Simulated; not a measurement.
Reactions of `CO[CH2][GaH2]`.

Program: an electronic-structure code. Geometries: PBE0-D4/def2-TZVP. ΔE: electronic, gas phase. CBS: MP2 limit from def2 TZ/QZ plus the TZ coupled-cluster correction, frozen cores. This one scheme is used for every species. DFT in def2-TZVPP. B3LYP here is the variant with VWN-RPA as its local correlation; programs differ in this. For Ga outer-core shells are correlated without core-valence functions, which leaves a few kJ/mol of doubt a bond. Scalar relativity is left out up to krypton. One conformer a species, not always the lowest. Close contacts that the SMILES don't draw, and that count in the energies: Ga···S 2.62 Å in `S[CH2][GaH2]`.

| reaction | ωB97X-V (kJ/mol) | MP2/CBS(def2) (kJ/mol) | B3LYP-D4 (kJ/mol) | CCSD/CBS(def2) (kJ/mol) | CCSD(T)/CBS(def2) (kJ/mol) |
| --- | --- | --- | --- | --- | --- |
| `CO[CH2][GaH2]` + H₂S → `S[CH2][GaH2]` + CH₃OH | -47 | -66 | -47 | -54 | -58 |
| `CO[CH2][GaH2]` + `[F][Al]([SH])[Cl]` → `C[S][Al]([F])[Cl]` + `O[CH2][GaH2]` | -13 | -21 | -13 | -16 | -17 |
| `CO[CH2][GaH2]` + H₂ → `[CH3][GaH2]` + CH₃OH | -115 | -120 | -113 | -124 | -119 |
| `CO[CH2][GaH2]` + `Sc1ccccc1` → `CSc1ccccc1` + `O[CH2][GaH2]` | -30 | -42 | -30 | -33 | -35 |
| `CO[CH2][GaH2]` + CH₃OH → `C[O][GaH2]` + `COC` | -98 | -97 | -100 | -95 | -95 |
| `CO[CH2][GaH2]` + HCl → `[Cl][GaH2]` + `COC` | -162 | -159 | -161 | -159 | -157 |
| `CO[CH2][GaH2]` + `CCO` → `CC[O][GaH2]` + `COC` | -93 | -93 | -96 | -91 | -92 |
| `CO[CH2][GaH2]` + `O[SiH](S)Cl` → `S[SiH](Cl)[O][GaH2]` + `COC` | -123 | -123 | -126 | -122 | -122 |
| `CO[CH2][GaH2]` + `N=C=N` → `COCN=C=N` + `[GaH3]` | 13 | 23 | 16 | 23 | 22 |
| `CO[CH2][GaH2]` + `[SiH3]S` → `COCS[SiH3]` + `[GaH3]` | 5 | 10 | 5 | 15 | 11 |

Largest T1 diagnostic: 0.017, for `N=C=N`.

Wall-clock times of runs on species here (2 to 16 atoms): PBE0-D4/def2-TZVPP single point (24 runs), 0.05 to 15 s each on 2 to 4 threads, plus one NVIDIA H100 GPU for 2 of the runs; PBE0-D4/def2-TZVP vibrational analysis (21 runs), 0.15 s to 2.8 min each on 2 to 4 threads, plus one NVIDIA H100 GPU for one of the runs. They ran on various AMD EPYC, Arm Neoverse and Intel Xeon processors (where recorded). Some hosts and some GPUs were shared, so the times are rough. The program was a development build.
